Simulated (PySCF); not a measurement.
Metal–ligand bonds in Zn(CH3)1–Y. Isolated molecules, 0 K electronic values unless said otherwise. One relaxed conformer stands for each flexible species; it need not be the lowest. Multiplicities are imposed; where one is given, others were not computed. Strings in code marks are SMILES.

The HOMO–LUMO gap from two functionals at the same geometries (PBE-D3(BJ)/def2-SVP), both in PySCF: PBE-D3(BJ)/def2-TZVP and TPSSh-D3(BJ)/def2-TZVP. 

```json
[
 {"species": "Y = Cl ([Zn(CH3)(Cl)])", "PBE-D3(BJ)/def2-TZVP (eV)": "5.89", "TPSSh-D3(BJ)/def2-TZVP (eV)": "7.03"},
 {"species": "Y = F ([Zn(CH3)(F)])", "PBE-D3(BJ)/def2-TZVP (eV)": "6.24", "TPSSh-D3(BJ)/def2-TZVP (eV)": "7.21"},
 {"species": "Y = Br ([Zn(CH3)(Br)])", "PBE-D3(BJ)/def2-TZVP (eV)": "5.45", "TPSSh-D3(BJ)/def2-TZVP (eV)": "6.52"},
 {"species": "Y = OH ([Zn(CH3)(OH)])", "PBE-D3(BJ)/def2-TZVP (eV)": "5.19", "TPSSh-D3(BJ)/def2-TZVP (eV)": "6.38"},
 {"species": "Y = NH2", "PBE-D3(BJ)/def2-TZVP (eV)": "4.57", "TPSSh-D3(BJ)/def2-TZVP (eV)": "5.59"},
 {"species": "Y = CH3", "PBE-D3(BJ)/def2-TZVP (eV)": "5.50", "TPSSh-D3(BJ)/def2-TZVP (eV)": "6.42"},
 {"species": "Y = OCH3 ([Zn(CH3)(OCH3)])", "PBE-D3(BJ)/def2-TZVP (eV)": "4.49", "TPSSh-D3(BJ)/def2-TZVP (eV)": "5.66"},
 {"species": "Y = N(CH3)2 ([Zn(CH3)(N(CH3)2)])", "PBE-D3(BJ)/def2-TZVP (eV)": "3.58", "TPSSh-D3(BJ)/def2-TZVP (eV)": "4.60"},
 {"species": "Y = SH", "PBE-D3(BJ)/def2-TZVP (eV)": "4.79", "TPSSh-D3(BJ)/def2-TZVP (eV)": "5.80"}
]
```

Over these rows, drawn at random from the members with no instability flagged (it was tested for open shells, ions and some series alone), PBE minus TPSSh-D3(BJ): mean -1.06 eV, from -1.19 eV to -0.92 eV.
